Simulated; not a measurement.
Values are calculated unless marked as measured or tabulated.
Correlation energies from several functionals, in hartree. Species: Rf4+ [Rn] 5f14; Bi [Hg] 6p3; Ba [Xe] 6s2. Level of theory: non-relativistic Kohn-Sham, exchange-only B88, spin-polarised, spherical densities, point nucleus (a radial shooting solver on a logarithmic mesh with Libxc functionals). Every spin shell is full or empty, so the densities are truly spherical. Functionals are evaluated on that one density, not self-consistently.

PW92: Rf4+ -11.042; Bi -8.6250; Ba -5.3541
PZ: Rf4+ -11.057; Bi -8.6312; Ba -5.3552
Chachiyo: Rf4+ -10.935; Bi -8.5306; Ba -5.2859
PBEsol: Rf4+ -7.3969; Bi -5.6943; Ba -3.4002
PW91: Rf4+ -7.1164; Bi -5.4574; Ba -3.2466
AM05: Rf4+ -10.469; Bi -8.1337; Ba -4.9931
OP (B88): Rf4+ -5.5854; Bi -4.3834; Ba -2.7442
TPSS: Rf4+ -6.6483; Bi -5.0838; Ba -3.0091
SCAN: Rf4+ -6.7076; Bi -5.1205; Ba -3.0149
r2SCAN: Rf4+ -6.7070; Bi -5.1383; Ba -3.0341
B95: Rf4+ -8.3540; Bi -6.3061; Ba -3.6857
Tao-Mo: Rf4+ -6.5359; Bi -4.9732; Ba -2.9078

Run times: 3 timed runs behind this took 0.35 to 0.46 s of wall time each, on one thread (processor not recorded).
